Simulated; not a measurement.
P4+, 11 electrons, occupied as [Ne] 3s1 (the NIST ground configuration). Method: non-relativistic Kohn-Sham, LB94 model potential, spin-polarised, spherical densities, point nucleus; open shells are filled with parallel spins first; computed with a radial shooting solver on a logarithmic mesh with Libxc functionals.

X-ray form factor f0, the Fourier transform of the density (f0(0) = 11):

sin(theta)/lambda (1/angstrom)  f0 (electrons)
0.05                                    10.905
0.1                                     10.636
0.15                                    10.233
0.2                                      9.746
0.25                                     9.222
0.3                                      8.690
0.4                                      7.663
0.5                                      6.698
0.6                                      5.793
0.8                                      4.233
1                                        3.099
1.25                                     2.228
1.5                                      1.759
2                                        1.342

Timing: the calculation behind this took 1.5 s on one thread (processor not recorded).
